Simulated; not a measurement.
Reactions of `C[NH][GeH]([F])[F]`.

Gas-phase electronic energies from the program, PBE0-D4/def2-TZVP geometries. CCSD(T)/CBS is the MP2 limit (def2-TZVPP, def2-QZVPP) plus CCSD(T) − MP2 in def2-TZVPP, frozen cores. This one scheme is used for every species. No spin–orbit coupling; open shells (•) take unrestricted orbitals. For Ge, Se outer-core shells are correlated without core-valence functions, which leaves a few kJ/mol of doubt a bond. Scalar relativity is left out up to krypton. One conformer a species, not always the lowest.

(1) Order these by ΔE at CCSD(T)/CBS, lowest first. (Best estimate.)
A. `C[NH][GeH]([F])[F]` + `CSBCl` → `C[S][GeH]([F])[F]` + `CNBCl`
B. `C[NH][GeH]([F])[F]` + `CO[SiH](Cl)C#N` → `N#[C][GeH]([F])[F]` + `CN[SiH](Cl)OC`
C. `C[NH][GeH]([F])[F]` + `N=C=CO` → `C[NH][GeH2][F]` + `N=C=C(O)F`
D. `C[NH][GeH]([F])[F]` + H₂Se → `[F][GeH]([F])[SeH]` + CH₃NH₂
E. `C[NH][GeH]([F])[F]` + `[CH3]`• → `C[NH][Ge]([F])[F]`• + CH₄
F. `C[NH][GeH]([F])[F]` + `FC(F)(F)C(Cl)Cl` → `C[NH][GeH]([F])[Cl]` + `FC(Cl)C(F)(F)F`
G. `C[NH][GeH]([F])[F]` + `NC[SiH3]` → `[F][GeH2][F]` + `CN[SiH2]CN`

Largest T1 diagnostic: 0.015, for `C[NH][Ge]([F])[F]`•.

Answers

(1) E (-89.5 kJ/mol), A (-78.2 kJ/mol), D (-27.0 kJ/mol), G (-17.6 kJ/mol), B (-5.7 kJ/mol), F (+5.9 kJ/mol), C (+163.6 kJ/mol).

Wall-clock times of runs on species here: PBE0-D4/def2-TZVP vibrational analysis (19 runs), 1.7 s to 9.2 min each. They ran on 2 to 4 threads of various AMD EPYC, Arm Neoverse and Intel Xeon processors (where recorded), plus one NVIDIA H100 GPU for one of the runs. Some shared hosts and GPUs; development build.
